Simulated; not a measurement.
Rn XXIII, configuration [Kr] 4d10 4f14 5s2 5p2. Method: Dirac Kohn-Sham, exchange-only PBE, spin-unpolarised, spherical densities, finite nucleus; open shells fill j = l - 1/2 first; Fermi nuclear charge, rms radius 5.6915 fm; computed with a radial shooting solver on a logarithmic mesh with Libxc functionals.

Spin-orbit splittings of the eigenvalues, e(l+1/2) - e(l-1/2), with zeta = 2 splitting/(2l+1) and mean radii in bohr:

| shell | occ. | splitting (eV) | zeta (eV) | <r> j=l-1/2 | <r> j=l+1/2 |
|---|---|---|---|---|---|
| 2p | 6 | 2752 | 1835 | 0.05101 | 0.06043 |
| 3p | 6 | 623.6 | 415.7 | 0.1531 | 0.1701 |
| 3d | 10 | 130.8 | 52.33 | 0.1473 | 0.1524 |
| 4p | 6 | 158.7 | 105.8 | 0.3542 | 0.3884 |
| 4d | 10 | 29.94 | 11.97 | 0.3874 | 0.3978 |
| 4f | 14 | 7.467 | 2.134 | 0.3912 | 0.3962 |
| 5p | 2 | 43.70 | 29.13 | 0.7349 | 0.7892 |

Time and hardware: the calculation behind this took 0.12 s on one thread (processor not recorded).
